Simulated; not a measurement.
The numbers below are computed, except where a source is named.
All-electron atom: the zirconium ion Zr2+ in [Kr] 4d2.

Level of theory: scalar-relativistic Kohn-Sham, RPBE, spin-polarised, spherical densities, finite nucleus; open shells are filled with parallel spins first (spin-orbit coupling, left out, can overturn this in heavy ions); Fermi nuclear charge, rms radius 4.2694 fm (a radial shooting solver on a logarithmic mesh with Libxc functionals).

Energy parts (eV):
part                       energy
total                  -97907.999
kinetic                100669.854
electron-nucleus      -235191.369
Hartree                 39712.411
exchange-correlation    -3098.896

Orbitals (lengths in bohr, moments of r in powers of bohr):
orbital,occ.,eigenvalue (eV),<r^2>
1s down,1,-17840.52,0.001852
1s up,1,-17840.50,0.001852
2s up,1,-2484.499,0.03116
2s down,1,-2484.331,0.03116
2p up,3,-2216.760,0.02455
2p down,3,-2216.639,0.02455
3s up,1,-419.3511,0.2408
3s down,1,-419.2711,0.2408
3p up,3,-332.1336,0.2487
3p down,3,-332.0438,0.2487
3d up,5,-189.1392,0.2476
3d down,5,-188.9898,0.2475
4s up,1,-69.3764,1.677
4s down,1,-68.2524,1.657
4p up,3,-47.4214,2.141
4p down,3,-46.0868,2.117
4d up,2,-17.8768,4.737
4d down,0,-16.3592,4.832

The highest occupied level is 4d up at -17.877 eV. The spin density at the nucleus is -1.792 e/bohr^3 (1s 0.005, 2s -0.313, 3s 0.226, 4s -1.709).

Time and hardware: the calculation behind this took 0.18 s of wall time on one thread (processor not recorded).
